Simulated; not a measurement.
The neptunium ion Np+, configuration [Rn] 5f4.25 6d1 7s0.75 (fractional occupations, a model configuration).

Calculated with a radial shooting solver on a logarithmic mesh with Libxc functionals: scalar-relativistic Kohn-Sham, BLYP, spin-unpolarised, spherical densities, finite nucleus; Fermi nuclear charge, rms radius 5.7436 fm.

Energy parts (eV):
total: -782308.99
kinetic: 922950.63
electron-nucleus: -1982345.24
Hartree: 290203.40
exchange-correlation: -13117.78

Orbitals (lengths in bohr, moments of r in powers of bohr; <r^-3> diverges for s and p1/2):
orbital  occ.  eigenvalue (eV)  <r^-3>      <r^2>   <1/r>      <r>
1s          2        -119039.2       -  0.0002540   125.0  0.01344
2s          2        -22357.51       -   0.003789   29.47  0.05640
2p          6        -18519.83   49740   0.003404   24.49  0.05269
3s          2        -5669.632       -    0.02426   10.86   0.1455
3p          6        -4606.546   12120    0.02611   9.458   0.1500
3d         10        -3696.015    1334    0.02176   8.765   0.1365
4s          2        -1458.165       -     0.1118   4.742   0.3148
4p          6        -1110.848    3203     0.1308   4.163   0.3394
4d         10        -765.4862   322.0     0.1425   3.760   0.3520
4f         14        -401.3222   72.28     0.1411   3.418   0.3474
5s          2        -329.9756       -     0.4764   2.147   0.6529
5p          6        -221.8803   767.9     0.6069   1.850   0.7355
5d         10        -109.2102   63.08     0.8440   1.536   0.8621
5f       4.25          -9.1362   6.059      2.552  0.9505    1.425
6s          2         -54.8128       -      2.318  0.9154    1.440
6p          6         -29.1220   121.1      3.602  0.7221    1.788
6d          1          -7.3675   4.134      10.58  0.4246    3.007
7s       0.75          -9.1547       -      15.78  0.3330    3.753

The highest occupied level is 6d at -7.368 eV. Summed over all electrons, <r^2> = 77.40 bohr^2, which gives a Langevin (diamagnetic) susceptibility term of -61.3 x 10^-6 cm^3/mol. The density falls to 0.001 e/bohr^3 at r = 4.68 bohr. The electron density at the nucleus is 7.47e+06 e/bohr^3 (large components only).

The run behind this took 0.22 s of wall time on one thread (processor not recorded).
